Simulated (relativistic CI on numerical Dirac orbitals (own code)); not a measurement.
# Th⁶¹⁺: sensitivity of the levels to the model

Base calculation: Dirac-Coulomb-Breit CI, separate exchange-only KLI orbitals for each configuration, a model potential for QED, unscaled Slater integrals.

CI space (outside the closed core [Ar]): 3d10.4s, 3d10.4p, 3d10.4d, 3d10.4f, 3d10.5s, 3d10.5p, 3d10.5d, 3d10.5f, 3d10.5g, 3d9.4p2, 3d10.6s, 3d9.4s2, 3d8.4s.4p2, 3d10.6p, 3d9.4p.4d, 3d10.6d. Levels of other configurations are missing.

Variants: (1) configuration mixing switched off. Shifts of the energy above 3d10.4s 2S_1/2, in eV, for the lowest level and the first level of each name with at least 55 % of one term (blank where a level changes its place among those of its configuration and J or its character, or is not in the variant):

| Level | Base | Δ(1) |
| --- | --- | --- |
| 3d10.4s 2S_1/2 | 0.00 | 0.00 |
| 3d10.4p 2P°_1/2 | 140.47 | +0.12 |
| 3d10.4p 2P°_3/2 | 427.37 | +0.01 |
| 3d10.4d 2D_3/2 | 632.39 | -0.05 |
| 3d10.4d 2D_5/2 | 691.67 | -0.08 |
| 3d10.4f 2F°_5/2 | 907.01 | -0.06 |
| 3d10.4f 2F°_7/2 | 924.43 | -0.07 |
| 3d10.5s 2S_1/2 | 1713.24 | -0.13 |
| 3d10.5p 2P°_1/2 | 1782.03 | -0.05 |
| 3d10.5p 2P°_3/2 | 1918.54 | -0.04 |
| 3d10.5d 2D_3/2 | 2017.46 | -0.13 |
| 3d10.5d 2D_5/2 | 2046.53 | -0.11 |
| 3d10.5f 2F°_5/2 | 2142.94 | -0.12 |
| 3d10.5f 2F°_7/2 | 2152.72 | -0.11 |

At this charge energies of transitions that change n are usually good to better than 1 %, and those within a shell (Δn = 0) to a few per cent.

Ionisation energy from the two ground configurations alone: base 4312.37 eV. The NIST ASD value (semi-empirical) is 4313 eV.

LS names give the leading component of a level, which can be under half, so a name can repeat, a term be missing and a line seem to break the LS rules.

Timing: of two timed runs behind this, the shorter took 0.54 s of wall time and the longer 0.59 s, on one thread (processor not recorded).
